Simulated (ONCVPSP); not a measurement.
**Building the ONCV potential for calcium (PBEsol, scalar-relativistic).**

Input for ONCVPSP 4.0.1:

```
# ATOM AND REFERENCE CONFIGURATION
# atsym  z   nc   nv     iexc    psfile
  Ca 20.00    3    4  -116133      upf
#
#   n    l    f
    1    0    2.00
    2    0    2.00
    2    1    6.00
    3    0    2.00
    3    1    6.00
    4    0    1.50
    4    1    0.50
#
# PSEUDOPOTENTIAL AND OPTIMIZATION
# lmax
    2
#
#   l,   rc,      ep,       ncon, nbas, qcut
    0    2.30    0.00    4    8    5.40
    1    1.85    0.00    3    8    5.80
    2    1.95    0.32    4    8    5.80
#
# LOCAL POTENTIAL
# lloc, lpopt,  rc(5),   dvloc0
    4    3    1.25    0.00
#
# VANDERBILT-KLEINMAN-BYLANDER PROJECTORs
# l, nproj, debl
    0    3    1.00
    1    2    3.60
    2    2    2.20
#
# MODEL CORE CHARGE
# icmod, fcfact, rcfact
    0    0.00    0.00
#
# LOG DERIVATIVE ANALYSIS
# epsh1, epsh2, depsh
   -3.00    5.00    0.02
#
# OUTPUT GRID
# rlmax, drl
    6.00    0.01
#
# TEST CONFIGURATIONS
# ncnf
    4
# nvcnf
#   n    l    f
    4
    3    0    2.00
    3    1    6.00
    4    0    2.00
    4    1    0.00
#
    4
    3    0    2.00
    3    1    6.00
    4    0    1.00
    4    1    0.00
#
    4
    3    0    2.00
    3    1    6.00
    4    0    0.00
    4    1    0.00
#
    5
    3    0    2.00
    3    1    6.00
    4    0    0.00
    4    1    0.00
    3    2    1.00
#
```

Command:

```bash
oncvpsp.x < Ca.dat > Ca.out
```

The program printed (shortened: citation, most of the input echo, consistency checks and plot data are left out):

```
ONCVPSP  (Optimized Norm-Conservinng Vanderbilt PSeudopotential)
scalar-relativistic version 4.0.1

#   n    l    f        energy (Ha)
    1    0    2.00    -1.4496743E+02
    2    0    2.00    -1.5231709E+01
    2    1    6.00    -1.2317749E+01
    3    0    2.00    -1.7514029E+00
    3    1    6.00    -1.0524846E+00
    4    0    1.50    -1.5075970E-01
    4    1    0.50    -6.1574429E-02

Reference configufation results
  iterations    23
  all-electron total energy (Ha)   -6.79424153D+02

Begin loop to  construct optimized pseudo wave functions
and semi-local pseudopoentials for all angular momenta

   Wellstate for l =  0  n =  5
     eigenvalue =   0.8492
     asymptotic potential =   1.3492
     half-point radius =  4.4261

Calculating optimized projector #   1

 for l=   0

    Fraction of norm inside rc  0.983250
    Optimizing pswf for qcut=   5.40 a_B^-1,  ecut=  14.56 Ha
    Residual kinetic energy error=  1.02D-07 Ha

    Energy error per electron        Cutoff
         Ha          eV             Ha
         0.01000     0.27211        4.25
         0.00100     0.02721        5.72
         0.00010     0.00272        6.92
         0.00001     0.00027        8.80

Calculating optimized projector #   2

 for l=   0

    Fraction of norm inside rc  0.094139
    Optimizing pswf for qcut=   5.40 a_B^-1,  ecut=  14.56 Ha
    Residual kinetic energy error=  7.10D-07 Ha

    Energy error per electron        Cutoff
         Ha          eV             Ha
         0.01000     0.27211        3.04
         0.00100     0.02721        4.65
         0.00010     0.00272        8.76
         0.00001     0.00027       12.13

Calculating optimized projector #   3

 for l=   0

    Fraction of norm inside rc  0.214989
    Optimizing pswf for qcut=   5.40 a_B^-1,  ecut=  14.56 Ha
    Residual kinetic energy error=  1.31D-05 Ha

    Energy error per electron        Cutoff
         Ha          eV             Ha
         0.01000     0.27211        3.94
         0.00100     0.02721        7.52
         0.00010     0.00272       12.55
         0.00001     0.00027       14.89

Calculating optimized projector #   1

 for l=   1

    Fraction of norm inside rc  0.872078
    Optimizing pswf for qcut=   5.79 a_B^-1,  ecut=  16.78 Ha
    Residual kinetic energy error=  2.04D-05 Ha

    Energy error per electron        Cutoff
         Ha          eV             Ha
         0.01000     0.27211       10.04
         0.00100     0.02721       12.86
         0.00010     0.00272       15.22
         0.00001     0.00027       22.29

Calculating optimized projector #   2

 for l=   1

    Fraction of norm inside rc  0.023096
    Optimizing pswf for qcut=   5.79 a_B^-1,  ecut=  16.78 Ha
    Residual kinetic energy error=  2.72D-06 Ha

    Energy error per electron        Cutoff
         Ha          eV             Ha
         0.01000     0.27211        6.11
         0.00100     0.02721        9.82
         0.00010     0.00272       12.88
         0.00001     0.00027       15.50

WARNING wellstate: localized bound state found for n= 3 l= 2
WARNING this state with energy -0.09216209
WARNING will be used for the first projector

   Wellstate for l =  2  n =  5
     eigenvalue =   2.1078
     asymptotic potential =   2.6078
     half-point radius =  3.6396

Calculating optimized projector #   1

 for l=   2

    Fraction of norm inside rc  0.519500
    Optimizing pswf for qcut=   5.81 a_B^-1,  ecut=  16.87 Ha
    Residual kinetic energy error=  1.03D-03 Ha

    Energy error per electron        Cutoff
         Ha          eV             Ha
         0.01000     0.27211       13.41
         0.00100     0.02721       17.28
         0.00010     0.00272       55.61
         0.00001     0.00027       65.97

Calculating optimized projector #   2

 for l=   2

    Fraction of norm inside rc  0.187377
    Optimizing pswf for qcut=   5.81 a_B^-1,  ecut=  16.87 Ha
    Residual kinetic energy error=  1.70D-02 Ha

    Energy error per electron        Cutoff
         Ha          eV             Ha
         0.01000     0.27211       18.03
         0.00100     0.02721       62.72
         0.00010     0.00272       79.53
         0.00001     0.00027       94.51

Construct Vanderbilt / Kleinmman-Bylander projectors

B matrix Hermiticity error, ll=   0
   1   2    7.5445E-05
   1   3   -1.7827E-04
   2   3    2.6138E-05

  Orthonormal projector coefficients  5.1395E+00  1.5712E+00  2.0599E-01

B matrix Hermiticity error, ll=   1
   1   2    3.1805E-05

  Orthonormal projector coefficients -2.0215E+01  1.0145E+00

B matrix Hermiticity error, ll=   2
   1   2   -7.7636E-05

  Orthonormal projector coefficients -3.9739E+00 -1.3996E+00

Pseudoatom total energy  -36.875317

Diagnostic tests using Vanderbilt-Kleinman-Bylander pseudopotentials
  1 or more projectors used as specified by nproj input data

   l    rcore       rmatch      e in        delta e   norm test  slope test

   0   2.3050543   2.3750408  -1.7514029   0.0000007   1.0000932   1.0000807
   0   2.3050543   2.3750408  -0.1507597   0.0000005   1.0000123   1.0000095
   0   2.3050543   2.3750408   0.8492403   0.0000065   1.0000994   1.0000994

   1   1.8584627   1.9148897  -1.0524846   0.0000500   0.9998815   0.9999288
   1   1.8584627   1.9148897  -0.0615744   0.0000049   1.0002743   1.0000516

   2   1.9612623   2.0208105  -0.0921621   0.0000005   1.0000223   1.0000206
   2   1.9612623   2.0208105   2.1078379   0.0000322   1.0000846   1.0000846

 Testing for bound ghosts
   n   l    E NL Schr. Eq   E Basis Diag.   E Cutoff

   1   0       -1.751402       -1.751402     66.15
   2   0       -0.150759       -0.130666     66.15

       1                       -6.147682     87.86  WARNING - GHOST(-)
   2   1       -1.052435       -1.052376     87.86
   3   1       -0.061570        0.075762     87.86

   3   2       -0.092162       -0.082594     89.41

 Testing for highly-localized positive-energy ghosts
       l    <radius>/rc     E Basis Diag.   E Cutoff

Test configuration 0

   n   l     f        eae           eps        diff
   1   0  2.0000 -144.96743018
   2   0  2.0000  -15.23170911
   2   1  6.0000  -12.31774895
   3   0  2.0000   -1.75140294   -1.75140222    7.16D-07
   3   1  6.0000   -1.05248456   -1.05243459    5.00D-05
   4   0  1.5000   -0.15075970   -0.15075922    4.82D-07
   4   1  0.5000   -0.06157443   -0.06156953    4.90D-06

    Total energies and differences
      AE_ref= -6.79424153D+02  AE_tst= -6.79424153D+02  dif=  0.00D+00
      PS_ref= -3.68753170D+01  PS_tst= -3.68753170D+01  dif=  1.42D-14
      PSP excitation error= -1.42D-14

Test configuration 1

   n   l     f        eae           eps        diff
   1   0  2.0000 -144.94121117
   2   0  2.0000  -15.20549423
   2   1  6.0000  -12.29157062
   3   0  2.0000   -1.72567256   -1.72540781    2.65D-04
   3   1  6.0000   -1.02712328   -1.02697224    1.51D-04
   4   0  2.0000   -0.13835527   -0.13834734    7.92D-06

    Total energies and differences
      AE_ref= -6.79424153D+02  AE_tst= -6.79468298D+02  dif= -4.41D-02
      PS_ref= -3.68753170D+01  PS_tst= -3.69194626D+01  dif= -4.41D-02
      PSP excitation error=  1.11D-06

Test configuration 2

   n   l     f        eae           eps        diff
   1   0  2.0000 -145.20011175
   2   0  2.0000  -15.46319522
   2   1  6.0000  -12.54936645
   3   0  2.0000   -1.97976887   -1.98008233   -3.13D-04
   3   1  6.0000   -1.28010945   -1.28005403    5.54D-05
   4   0  1.0000   -0.32864305   -0.32865699   -1.39D-05

    Total energies and differences
      AE_ref= -6.79424153D+02  AE_tst= -6.79236581D+02  dif=  1.88D-01
      PS_ref= -3.68753170D+01  PS_tst= -3.66877382D+01  dif=  1.88D-01
      PSP excitation error= -5.90D-06

Test configuration 3

   n   l     f        eae           eps        diff
   1   0  2.0000 -145.51153060
   2   0  2.0000  -15.77238978
   2   1  6.0000  -12.85872616
   3   0  2.0000   -2.28184540   -2.28329988   -1.45D-03
   3   1  6.0000   -1.57973219   -1.57994742   -2.15D-04

    Total energies and differences
      AE_ref= -6.79424153D+02  AE_tst= -6.78807292D+02  dif=  6.17D-01
      PS_ref= -3.68753170D+01  PS_tst= -3.62583775D+01  dif=  6.17D-01
      PSP excitation error= -7.83D-05

Test configuration 4

   n   l     f        eae           eps        diff
   1   0  2.0000 -145.06099388
   2   0  2.0000  -15.29845125
   2   1  6.0000  -12.38702736
   3   0  2.0000   -1.83315634   -1.83678011   -3.62D-03
   3   1  6.0000   -1.14154575   -1.14365350   -2.11D-03
   3   2  1.0000   -0.20544766   -0.20608966   -6.42D-04

    Total energies and differences
      AE_ref= -6.79424153D+02  AE_tst= -6.79188032D+02  dif=  2.36D-01
      PS_ref= -3.68753170D+01  PS_tst= -3.66398585D+01  dif=  2.35D-01
      PSP excitation error=  6.63D-04
```

Note: ghosts flagged at negative energy: p at -167.3 eV; no localised positive-energy state flagged. A true bound ghost makes a file unfit for plane-wave use.

The run took about 4.3 s on one core of a shared server CPU.
